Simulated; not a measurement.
A set of 12 reactions (ligand exchange), with CCSD(T)/CBS values in kJ/mol:

```
                                                                     reaction      ΔE
                        `CO[SiH](O)O[SiH3]` + H–F → `CO[SiH](O)F` + `O[SiH3]`   -22.3
        `N=C=C[SiH3]` + `F[SiH2]N[SiH3]` → `F[SiH2]N([SiH3])[SiH3]` + `C=C=N`   -32.0
    `O[SiH2][Si](O)(F)F` + `N[SiH](O)F` → `O[SiH](F)N[Si](O)(F)F` + `O[SiH3]`  -100.3
                                 `[SH][Cd][SH]` + NH₃ → `[NH2][Cd][SH]` + H₂S   104.0
                                                `FBS` + `FCS` → `FBSCF` + H₂S     1.2
                                  `C[Si](C)(C)F` + H₂S → `C[Si](C)(F)S` + CH₄   -63.9
                            `N[Si](N)(F)CF` + `C=N` → `C=N[Si](N)(N)F` + `CF`   -66.1
                                      `FB(F)C1CC1` + H–F → `FB(F)F` + `C1CC1`  -105.2
   `[CH3][Al]([AlH2])[SiH3]` + `N=C=O` → `O=C=[N][AlH2]` + `[CH3][AlH][SiH3]`  -145.5
`O/C(F)=[CH]\[GeH3]` + `N[SiH2][SiH3]` → `[SiH3][SiH2][NH][GeH3]` + `C=C(O)F`   -13.9
                         `Cl[SiH2]C[SiH2]Cl` + H–F → `F[SiH2]C[SiH2]Cl` + HCl   -34.1
                                          `C=NB(C)F` + H–F → `C=NB(F)F` + CH₄  -129.9
```

Isolated molecules relaxed with PBE0-D4/def2-TZVP; ΔE leaves out vibrations. CCSD(T)/CBS is the MP2 limit (def2-TZVPP, def2-QZVPP) plus CCSD(T) − MP2 in def2-TZVPP, frozen cores. This one scheme is used for every species. DFT in def2-TZVPP. B3LYP here is the variant with VWN-RPA as its local correlation; programs differ in this. Elements past krypton have def2 core potentials. For Cd, Ge outer-core shells are correlated without core-valence functions, which leaves a few kJ/mol of doubt a bond. Scalar relativity is left out up to krypton. One conformer a species, not always the lowest.

(1) Give the mean, mean absolute and largest difference (level minus CCSD(T)/CBS, kJ/mol) for: PBE-D4, B3LYP-D4, ωB97X-V, ωB97M-V, B2PLYP, r2SCAN, PBE0, B3LYP, HF/def2-TZVPP, CCSD(T)/def2-TZVPP, MP2/def2-QZVPP, HF/CBS(def2), MP2/CBS(def2), CCSD/CBS(def2). (An estimate is asked.)

The largest T1 diagnostic in the set is 0.018, for `N=C=O` (customary mark 0.02).

CCSD(T)/CBS is a level of theory with its own doubt, and the functionals carry their triple-zeta basis error, so these figures describe this set and don't rank the functionals.

Answers

(1) The calculation gave: 
| level | mean | mean absolute | largest |
| --- | --- | --- | --- |
| PBE-D4 | 5.7 | 7.7 | 24.6 |
| B3LYP-D4 | -1.9 | 3.2 | -7.8 |
| ωB97X-V | -1.1 | 3.2 | -6.5 |
| ωB97M-V | -2.2 | 3.3 | -9.7 |
| B2PLYP | -3.5 | 5.2 | -11.7 |
| r2SCAN | -1.6 | 4.4 | -9.6 |
| PBE0 | 3.4 | 6.1 | 16.0 |
| B3LYP | -2.5 | 7.0 | -14.9 |
| HF/def2-TZVPP | -10.2 | 13.8 | -30.5 |
| CCSD(T)/def2-TZVPP | -1.9 | 2.6 | -6.7 |
| MP2/def2-QZVPP | -2.0 | 3.2 | -13.1 |
| HF/CBS(def2) | -10.9 | 14.2 | -31.1 |
| MP2/CBS(def2) | -1.0 | 3.7 | -13.1 |
| CCSD/CBS(def2) | -1.0 | 1.7 | -3.7 |

Wall times of runs on species here (2 to 14 atoms): PBE-D4/def2-TZVPP single point (41 runs), 0.2 to 11 s each on 2 to 4 threads, plus one NVIDIA H100 GPU for 2 of the runs; B3LYP-D4/def2-TZVPP single point (41 runs), 0.25 to 18 s each on 2 to 4 threads, plus one NVIDIA H100 GPU for 2 of the runs; B97M-V/def2-TZVPP single point (36 runs), 0.45 to 21 s each on 2 to 4 threads; CCSD(T)/def2-QZVPP single point (14 runs), 0.75 s to 3.1 min each on 2 to 4 threads, plus one NVIDIA H100 GPU for 3 of the runs; MP2/def2-QZVPP single point (27 runs), 4.1 to 75 s each on 2 to 4 threads, plus one NVIDIA H100 GPU for 3 of the runs; PBE0-D4/def2-TZVP vibrational analysis (35 runs), 1.2 s to 5.9 min each on 2 to 4 threads, plus one NVIDIA H100 GPU for 2 of the runs. They ran on various AMD EPYC, Arm Neoverse and Intel Xeon processors (where recorded). Some hosts and some GPUs were shared with other jobs. The program was a development build.
